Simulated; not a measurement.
Tm IV, 66 electrons, occupied as [Xe] 4f12.

All-electron calculation, scalar-relativistic Kohn-Sham, SOGGA, spin-polarised, spherical densities, finite nucleus; open shells are filled with parallel spins first (spin-orbit coupling, left out, can overturn this in heavy ions); Fermi nuclear charge, rms radius 5.2256 fm. Program: a radial shooting solver on a logarithmic mesh with Libxc functionals.

Energy parts (hartree):
total: -13559.5910
kinetic: 14734.5720
electron-nucleus: -33250.5434
Hartree: 5235.6908
exchange-correlation: -279.3105

Orbitals (lengths in bohr, moments of r in powers of bohr):
[
 {"orbital": "1s up", "occ.": "1", "eigenvalue (hartree)": "-2178.680", "<1/r>": "79.04"},
 {"orbital": "1s down", "occ.": "1", "eigenvalue (hartree)": "-2178.680", "<1/r>": "79.04"},
 {"orbital": "2s up", "occ.": "1", "eigenvalue (hartree)": "-368.6262", "<1/r>": "18.42"},
 {"orbital": "2s down", "occ.": "1", "eigenvalue (hartree)": "-368.6250", "<1/r>": "18.42"},
 {"orbital": "2p up", "occ.": "3", "eigenvalue (hartree)": "-325.7088", "<1/r>": "16.96"},
 {"orbital": "2p down", "occ.": "3", "eigenvalue (hartree)": "-325.7080", "<1/r>": "16.96"},
 {"orbital": "3s up", "occ.": "1", "eigenvalue (hartree)": "-83.82649", "<1/r>": "6.796"},
 {"orbital": "3s down", "occ.": "1", "eigenvalue (hartree)": "-83.79213", "<1/r>": "6.798"},
 {"orbital": "3p up", "occ.": "3", "eigenvalue (hartree)": "-70.82621", "<1/r>": "6.339"},
 {"orbital": "3p down", "occ.": "3", "eigenvalue (hartree)": "-70.79190", "<1/r>": "6.341"},
 {"orbital": "3d up", "occ.": "5", "eigenvalue (hartree)": "-54.74714", "<1/r>": "6.007"},
 {"orbital": "3d down", "occ.": "5", "eigenvalue (hartree)": "-54.72080", "<1/r>": "6.009"},
 {"orbital": "4s up", "occ.": "1", "eigenvalue (hartree)": "-17.52737", "<1/r>": "2.875"},
 {"orbital": "4s down", "occ.": "1", "eigenvalue (hartree)": "-17.45812", "<1/r>": "2.875"},
 {"orbital": "4p up", "occ.": "3", "eigenvalue (hartree)": "-13.24936", "<1/r>": "2.628"},
 {"orbital": "4p down", "occ.": "3", "eigenvalue (hartree)": "-13.18136", "<1/r>": "2.627"},
 {"orbital": "4d up", "occ.": "5", "eigenvalue (hartree)": "-7.56355", "<1/r>": "2.325"},
 {"orbital": "4d down", "occ.": "5", "eigenvalue (hartree)": "-7.49697", "<1/r>": "2.323"},
 {"orbital": "4f up", "occ.": "7", "eigenvalue (hartree)": "-1.33905", "<1/r>": "1.756"},
 {"orbital": "4f down", "occ.": "5", "eigenvalue (hartree)": "-1.27935", "<1/r>": "1.743"},
 {"orbital": "5s up", "occ.": "1", "eigenvalue (hartree)": "-3.09436", "<1/r>": "1.101"},
 {"orbital": "5s down", "occ.": "1", "eigenvalue (hartree)": "-3.06315", "<1/r>": "1.096"},
 {"orbital": "5p up", "occ.": "3", "eigenvalue (hartree)": "-2.07552", "<1/r>": "0.9270"},
 {"orbital": "5p down", "occ.": "3", "eigenvalue (hartree)": "-2.05300", "<1/r>": "0.9211"}
]

The highest occupied level is 4f down at -34.813 eV. Spin moment in Bohr magnetons: 2.

Run time: the run behind this took 0.26 s on one thread (processor not recorded).
